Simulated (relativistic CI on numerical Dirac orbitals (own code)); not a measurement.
# Inner-shell lines of Fr55+

Method of calculation: Dirac-Coulomb-Breit CI, KLI orbitals optimised for each configuration, model QED (radiative potential, 1s self-energy scaled to tabulated hydrogen-like ionisation energies), valence Slater integrals scaled by 0.9 (own radial code, finite nucleus).

Configuration list (outside the closed core 1s2 2s2 3s2 3p6 3d10): 2p⁶4s²4p², 2p⁵4s²4p²4d, 2p⁵4s²4p²5s, 2p⁵4s²4p²5d, 2p⁵4s4p³5s, 2p⁶4s4p³. Levels of other configurations are missing.

The table holds the strongest lines. The upper levels have an inner-shell vacancy. Auger decay, open to those above the ionisation limit, is not computed, and radiative decays to configurations outside the model are missing too. Absolute energies can be off by a few tenths of a per cent, and at this charge the scaling can make term splittings too narrow, so close lines can change order. LS names give the leading component, which can be well under half, for lower levels too. Brackets number the levels in order of energy.

| λ (Å) | Upper | Lower | A (s⁻¹) | gA (s⁻¹) |
| --- | --- | --- | --- | --- |
| 0.822975 | 2p⁵4s²4p²4d ³D°3 [104] | 2p⁶4s²4p² ³P2 [6] | 1.08e+15 | 7.54e+15 |
| 0.822955 | 2p⁵4s²4p²4d ³D°2 [61] | 2p⁶4s²4p² ³P1 [2] | 8.70e+14 | 4.35e+15 |
| 0.822933 | 2p⁵4s²4p²4d ³D°3 [66] | 2p⁶4s²4p² ¹D2 [3] | 6.53e+14 | 4.57e+15 |
| 0.822898 | 2p⁵4s²4p²4d ³D°1 [23] | 2p⁶4s²4p² ³P0 [1] | 1.23e+15 | 3.68e+15 |
| 0.82261 | 2p⁵4s²4p²4d ³P°2 [108] | 2p⁶4s²4p² ³P2 [6] | 5.00e+14 | 2.50e+15 |
| 0.822536 | 2p⁵4s²4p²4d ¹F°3 [71] | 2p⁶4s²4p² ¹D2 [3] | 3.16e+14 | 2.21e+15 |
| 0.822446 | 2p⁵4s²4p²4d ¹D°2 [74] | 2p⁶4s²4p² ¹D2 [3] | 9.35e+14 | 4.68e+15 |
| 0.822374 | 2p⁵4s²4p²4d ³P°1 [75] | 2p⁶4s²4p² ¹D2 [3] | 9.31e+14 | 2.79e+15 |
| 0.821822 | 2p⁵4s²4p²4d ³P°2 [115] | 2p⁶4s²4p² ³P2 [6] | 4.51e+14 | 2.25e+15 |
| 0.762601 | 2p⁵4s²4p²5d ³D°2 [203] | 2p⁶4s²4p² ³P1 [2] | 4.63e+14 | 2.31e+15 |
| 0.762368 | 2p⁵4s²4p²5d ³P°2 [288] | 2p⁶4s²4p² ³P2 [6] | 4.55e+14 | 2.28e+15 |
| 0.692856 | 2p⁵4s²4p²4d ³D°1 [313] | 2p⁶4s²4p² ³P0 [1] | 8.49e+14 | 2.55e+15 |
| 0.692809 | 2p⁵4s²4p²4d ³D°1 [320] | 2p⁶4s²4p² ³P1 [2] | 7.81e+14 | 2.34e+15 |
| 0.692759 | 2p⁵4s²4p²4d ¹F°3 [323] | 2p⁶4s²4p² ¹D2 [3] | 7.98e+14 | 5.59e+15 |
| 0.692732 | 2p⁵4s²4p²4d ³D°2 [321] | 2p⁶4s²4p² ³P1 [2] | 4.89e+14 | 2.44e+15 |
| 0.692387 | 2p⁵4s²4p²4d ³D°1 [351] | 2p⁶4s²4p² ³P2 [6] | 7.31e+14 | 2.19e+15 |
| 0.692379 | 2p⁵4s²4p²4d ³P°2 [352] | 2p⁶4s²4p² ³P2 [6] | 7.31e+14 | 3.66e+15 |
| 0.692296 | 2p⁵4s²4p²4d ³P°1 [325] | 2p⁶4s²4p² ¹D2 [3] | 7.98e+14 | 2.39e+15 |
| 0.692228 | 2p⁵4s²4p²4d ³D°3 [353] | 2p⁶4s²4p² ³P2 [6] | 8.19e+14 | 5.73e+15 |
| 0.648211 | 2p⁵4s²4p²5d ³D°3 [455] | 2p⁶4s²4p² ³P2 [6] | 3.91e+14 | 2.74e+15 |

Cost: the calculation behind this needed 2.4 s of wall time on one thread (processor not recorded).
